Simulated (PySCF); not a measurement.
Someone meant to run SVWN5/cc-pVDZ run with PySCF on F4Se, charge -1, doublet, at a GFN2-xTB geometry (a state made from the parent by changing its charge; the spin is typed, not shown lowest) (in this run its highest filled SCF level lies above zero, so its values depend strongly on the basis, on diffuse functions most of all).

Input for PySCF:
```python
from pyscf import gto, scf, dft

mol = gto.M(
    atom='''
Se   -0.00048487    0.00129444    0.25024755
F     2.16866231    2.96358807   -0.24747984
F     2.96528091   -2.16937226   -0.21938534
F    -2.16774645   -2.96603313   -0.22520996
F    -2.96436503    2.16692720   -0.25330446
''',
    basis='cc-pvdz',
    charge=-1,
    spin=1,
    verbose=4,
)

mf = dft.UKS(mol)
mf.xc = 'lda,vwn'
mf.kernel()
```

The log (banner, timings and long lists left out):

```
cycle= 17 E= -2786.62868010651  delta_E= 5.69  |g|=  2.2  |ddm|= 2.06
cycle= 18 E= -2792.41489636804  delta_E= -5.79  |g|= 1.62  |ddm|= 2.07
cycle= 19 E= -2786.30270102876  delta_E= 6.11  |g|= 2.26  |ddm|= 2.09
cycle= 20 E= -2781.16066283418  delta_E= 5.14  |g|= 2.66  |ddm|= 8.71
cycle= 21 E= -2792.50993918906  delta_E= -11.3  |g|= 1.53  |ddm|= 8.65
cycle= 22 E= -2792.68503912928  delta_E= -0.175  |g|= 1.36  |ddm|= 0.807
cycle= 23 E= -2781.55607876305  delta_E= 11.1  |g|= 2.23  |ddm|= 8.32

cycle= 24 E= -2786.4852781128  delta_E= -4.93  |g|= 2.07  |ddm|= 8.32

cycle= 25 E= -2787.03444443333  delta_E= -0.549  |g|= 2.24  |ddm|= 2.18
cycle= 26 E= -2786.10809543795  delta_E= 0.926  |g|= 2.27  |ddm|= 2.25
cycle= 27 E= -2786.87460700215  delta_E= -0.767  |g|= 2.13  |ddm|= 2.25
cycle= 28 E= -2787.45895996665  delta_E= -0.584  |g|= 2.36  |ddm|= 0.236
cycle= 29 E= -2793.02693583365  delta_E= -5.57  |g|= 1.21  |ddm|= 2.01
cycle= 30 E= -2787.29337708452  delta_E= 5.73  |g|= 2.19  |ddm|= 1.96
cycle= 31 E= -2786.81259553348  delta_E= 0.481  |g|= 1.87  |ddm|= 0.32
cycle= 32 E= -2784.07468381576  delta_E= 2.74  |g|= 3.12  |ddm|=  4.9
cycle= 33 E= -2786.81905457717  delta_E= -2.74  |g|= 1.86  |ddm|=  4.8
cycle= 34 E= -2786.35475581933  delta_E= 0.464  |g|= 2.13  |ddm|= 2.19
cycle= 35 E= -2786.74291775749  delta_E= -0.388  |g|= 2.02  |ddm|= 2.19
cycle= 36 E= -2787.21430153872  delta_E= -0.471  |g|= 2.23  |ddm|= 0.22
cycle= 37 E= -2787.05463967367  delta_E= 0.16  |g|= 2.14  |ddm|= 0.0671

cycle= 38 E= -2791.49129005518  delta_E= -4.44  |g|= 2.25  |ddm|=  2.3
cycle= 39 E= -2792.01552538494  delta_E= -0.524  |g|= 1.91  |ddm|= 0.389
cycle= 40 E= -2781.6842391633  delta_E= 10.3  |g|=  2.4  |ddm|= 8.72

cycle= 41 E= -2786.32763677273  delta_E= -4.64  |g|= 2.11  |ddm|= 8.65
cycle= 42 E= -2781.53345903361  delta_E= 4.79  |g|= 2.23  |ddm|= 9.12

cycle= 43 E= -2786.42041903879  delta_E= -4.89  |g|= 2.02  |ddm|= 9.11

cycle= 44 E= -2786.38143545857  delta_E= 0.039  |g|= 1.98  |ddm|= 2.25
cycle= 45 E= -2786.51193090268  delta_E= -0.13  |g|= 1.88  |ddm|= 0.0991

cycle= 46 E= -2786.15105430069  delta_E= 0.361  |g|= 2.13  |ddm|= 2.22
cycle= 47 E= -2786.64973657876  delta_E= -0.499  |g|= 2.04  |ddm|= 2.32

cycle= 48 E= -2791.04000946291  delta_E= -4.39  |g|= 2.49  |ddm|= 2.46
cycle= 49 E= -2792.47885908528  delta_E= -1.44  |g|= 1.71  |ddm|= 1.03

cycle= 50 E= -2786.29985432157  delta_E= 6.18  |g|= 2.26  |ddm|= 2.07
SCF not converged.
SCF energy = -2786.29985432157 after 50 cycles  <S^2> = 0.75070993  2S+1 = 2.0007098
```

Task: What went wrong, and how is it mended?

Result: Coordinates in bohr were typed where the program reads ångström. The run doesn't converge: `SCF not converged.`. Mend: convert the coordinates to ångström or declare the unit.
```diff
     atom='''
-Se   -0.00048487    0.00129444    0.25024755
-F     2.16866231    2.96358807   -0.24747984
-F     2.96528091   -2.16937226   -0.21938534
-F    -2.16774645   -2.96603313   -0.22520996
-F    -2.96436503    2.16692720   -0.25330446
+Se   -0.000257    0.000685    0.132425
+F     1.147607    1.568263   -0.130961
+F     1.569159   -1.147982   -0.116094
+F    -1.147122   -1.569557   -0.119176
+F    -1.568674    1.146688   -0.134043
 ''',
```
The mended run converges to -2794.99078 Eh.
